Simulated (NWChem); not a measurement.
C$_{4}$H$_{4}$BN; SMILES C#CB1C=NC1

```xyz
10

C      0.0273    -2.7067     0.1654
C      0.0163    -1.5071    -0.0484
B     -0.0067    -0.0238    -0.3693
C      1.0554     1.0689    -0.2018
N      0.1529     1.7326     0.4603
C     -1.0796     1.1113    -0.1173
H      0.0366    -3.7654     0.3562
H      2.1278     1.2856    -0.1349
H     -1.4153     1.6931    -0.9841
H     -1.9022     0.9785     0.6006
```
Atoms are numbered in this order, from 1.

Results from NWChem. Geometry: optimised at PBE0/def2-SVP.

Problem. Taking PBE/pcseg-2 as the yardstick, which of these has the fewest basis functions while keeping “dipole (D)” within 0.05 D of it: PBE/pcseg-1; PBE/STO-3G; PBE/aug-pcseg-1; PBE/def2-SVP?

Solution. PBE/pcseg-1.
```csv
level,basis functions,dipole (D),relative time (rough)
PBE/STO-3G,34,0.85,1
PBE/pcseg-1,104,1.21,2
PBE/def2-SVP,104,1.03,4
PBE/aug-pcseg-1,174,1.22,8
PBE/pcseg-2,236,1.20,20
```

The yardstick is one finite set, not the basis-set limit.
